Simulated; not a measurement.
Computed with an electronic-structure code on PBE0-D4/def2-TZVP structures; ΔE is electronic, products minus reactants. CBS: MP2 limit from def2 TZ/QZ plus the TZ coupled-cluster correction, frozen cores. Functionals use def2-TZVPP. B3LYP here is the variant with VWN-RPA as its local correlation; programs differ in this. HSE06 is defined as in plane-wave codes. Each species was taken in one conformer, which may not be the lowest.

Consider the cleavage of the B–B bond: `BB(F)OC` + `CN[SiH3]` → `BN(C)[SiH3]` + `COBF`.

`BB(F)OC`:

Z-matrix (Å, degrees):
```
C
O 1 1.410
H 1 1.097 2 112.4
H 1 1.092 2 109.2 3 120.4
H 1 1.092 2 109.3 3 -120.5
B 2 1.348 1 121.1 3 1.0
F 6 1.337 2 115.5 1 -180.0
B 6 1.696 2 125.8 1 -0.0
H 8 1.198 6 122.0 2 -90.1
H 8 1.198 6 121.9 2 90.6
```

`CN[SiH3]`:

Z-matrix (Å, degrees):
```
C
N 1 1.447
H 1 1.093 2 109.5
H 1 1.094 2 110.9 3 -117.8
H 1 1.098 2 113.8 3 120.2
Si 2 1.716 1 123.0 3 -36.9
H 2 1.007 1 113.6 3 170.5
H 6 1.486 2 107.4 1 175.3
H 6 1.488 2 108.6 1 55.3
H 6 1.496 2 115.3 1 -64.3
```

`BN(C)[SiH3]`:

```xyz
12

B     0.994    0.305   -1.271
N     0.135    0.129   -0.185
C    -0.517    1.255    0.473
Si   -0.227   -1.452    0.475
H     1.505   -0.653   -1.775
H     1.204    1.414   -1.678
H    -0.226    2.185   -0.014
H    -1.607    1.164    0.422
H    -0.235    1.313    1.529
H     0.167   -1.489    1.910
H     0.503   -2.483   -0.293
H    -1.695   -1.689    0.407
```

`COBF`:

Z-matrix (Å, degrees):
```
C
O 1 1.413
H 1 1.093 2 111.6
H 1 1.091 2 108.9 3 -120.7
H 1 1.091 2 108.9 3 120.7
B 2 1.339 1 121.8 3 -0.2
F 6 1.325 2 117.6 1 180.0
H 6 1.199 2 123.0 1 -0.0
```

```
             level  ΔE (kJ/mol)  difference from CCSD(T)/CBS
         revPBE-D4       -173.9                          6.0
           BLYP-D4       -180.3                         -0.4
           PBE0-D4       -174.8                          5.1
        r2SCANh-D4       -178.0                          1.9
      CAM-B3LYP-D4       -180.3                         -0.4
            revPBE       -168.4                         11.5
              BLYP       -176.3                          3.6
             B3LYP       -176.4                          3.5
             HSE06       -173.7                          6.2
         CAM-B3LYP       -178.7                          1.2
       HF/def2-SVP       -175.7                          4.2
     CCSD/def2-SVP       -191.4                        -11.5
CCSD(T)/def2-TZVPP       -181.4                         -1.5
SCS-MP2/def2-QZVPP       -183.5                         -3.6
      HF/CBS(def2)       -169.3                         10.6
    CCSD/CBS(def2)       -176.4                          3.5
       CCSD(T)/CBS       -179.9                            0
```

**Question.** What do rigid-rotor, harmonic-oscillator terms from PBE0-D4/def2-TZVP frequencies (298.15 K, 1 bar) make of the CCSD(T)/CBS value? (An estimate is asked.)

**Answer.** The calculation gave: ΔZPE = +4.3 kJ/mol, ΔH = -178.3 kJ/mol, ΔS = -24 J/(mol·K), ΔG = -171.2 kJ/mol.

Largest T1 diagnostic among the species: 0.013.

At CCSD(T), def2-SVP lies −15.4 kJ/mol from the extrapolated value and def2-TZVPP −1.5 kJ/mol. Leaving LDA and LC-ωPBE aside and taking each functional with its dispersion term where it has one, the values, not all of them listed here, spread over 10.0 kJ/mol, from B2PLYP to B97M-V. LDA lies −14.0 kJ/mol from PBE without D4. In def2-TZVPP, CCSD(T) changes the Hartree–Fock value by −12.5 kJ/mol (the triples alone add −3.5 kJ/mol) and MP2 changes it by −19.6 kJ/mol.

CCSD(T)/CBS has its own doubt, a few kJ/mol and more with outer-core shells, so smaller differences from it don't rank the levels.

Wall times of runs on species here (8 to 12 atoms): BLYP-D4/def2-TZVPP single point (4 runs), 1.7 to 3.9 s each; PBE-D4/def2-TZVPP single point (4 runs), 2.2 to 4.6 s each; PBE0-D4/def2-TZVPP single point (4 runs), 2 to 5.5 s each; B3LYP-D4/def2-TZVPP single point (4 runs), 2.6 to 8 s each; MP2/def2-QZVPP single point (4 runs), 22 to 41 s each; PBE0-D4/def2-TZVP vibrational analysis (4 runs), 1.7 to 3.8 min each. They ran on 2 threads of Arm Neoverse V1 (where recorded). Some hosts were shared with other jobs. The program was a development build.
